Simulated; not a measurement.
Values are calculated unless marked as measured or tabulated.
Charge is removed step by step from the 6d level of Ts, starting from [Rn] 5f14 6d10 7s2 7p5. Code: a radial shooting solver on a logarithmic mesh with Libxc functionals. Model: scalar-relativistic Kohn-Sham, SCAN, spin-unpolarised, spherical densities, finite nucleus; meta-GGA in the generalised Kohn-Sham scheme; Fermi nuclear charge, rms radius 6.13 fm (estimated from 0.836 A^(1/3) + 0.57 fm).

removed (e)  E - E(0) (eV)  eigenvalue (eV)  E minus straight line (eV)
0                    0.000          -31.607                       0.000
0.1                  3.213          -32.707                      -0.521
0.2                  6.537          -33.826                      -0.930
0.3                  9.974          -34.964                      -1.227
0.4                 13.526          -36.120                      -1.409
0.5                 17.194          -37.294                      -1.475
0.6                 20.980          -38.485                      -1.423
0.7                 24.885          -39.692                      -1.251
0.8                 28.913          -40.915                      -0.957
0.9                 33.063          -42.153                      -0.541
1                   37.338          -43.406                       0.000

Removing the whole electron costs 37.338 eV by Delta-SCF, against 31.607 eV from minus the eigenvalue at the starting occupation. Slater's transition state (half an electron removed) gives 37.294 eV. Integrating minus the eigenvalue over the occupation (Janak's theorem) gives 37.365 eV. In this scalar-relativistic scheme the density is built from large components alone, so the theorem holds only approximately. The mean slope of the eigenvalue, de/dn, is 11.8 eV per electron.

Cost: 11 timed runs behind this took 0.18 to 0.19 s of wall time each (median 0.19 s), on one thread (processor not recorded).
